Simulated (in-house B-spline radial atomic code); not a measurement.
Removing one electron from Pa LX (Pa59+)

Closed shell [Ar] 3d10 4s2 (4p1/2)2. Computed with an all-electron radial atomic-structure program (B-spline basis): Koopmans values of Dirac-Hartree-Fock plus a diagonal self-energy, in second order or with its direct term screened (direct RPA, with the hole-particle interaction, or full time-dependent Hartree-Fock), linearised in energy; no-pair Dirac-Coulomb Hamiltonian, finite nucleus. Shifts add to the Koopmans value (the ΔSCF shift is orbital relaxation alone); the final value takes TDHF screening with Breit and QED.

The shells are closed in jj coupling only; the real ground state mixes other jj configurations.

Command:
```bash
python run_mb.py task.json out
```
Settings (nuclear radius in fm, box in bohr, cutoff in hartree; a minus after a letter marks j = l - 1/2):
```
basis_form          2
Z                   91
core_configuration  [Ar] 3d10 4s2 4p-2
rms_radius          5.69952
mass_number         231
speed_of_light      137.036
box_radius          2.264
lmax                7
intervals           56
virtual_cutoff      33124.0
```

Cost of the run: 12 s on 1 thread of Intel(R) Xeon(R) 6975P-C, with other jobs on the host.

Energies in eV:

| subshell | Koopmans | ΔSCF shift | second order | direct RPA | hole-particle | TDHF | Breit + QED | final |
| --- | --- | --- | --- | --- | --- | --- | --- | --- |
| 4p1/2 | 4084.28 | -0.518 | ? | ? | ? | ? | ? | ? |
| 4s1/2 | 4229.83 | -0.478 | 1.085 | 1.218 | 0.993 | 1.013 | -7.777 | 4223.07 |

(1) What does the self-energy do to 4p1/2?

Results:

(1) It shifts the removal energy by 1.744 eV in second order, 1.647 with direct RPA, 1.682 with the hole-particle term and 1.721 with TDHF screening (quasi-particle weight 0.997); Breit and QED add -7.378 eV. The final value is 4078.62 eV, against 4077 ± 7 eV (NIST, tabulated theory).
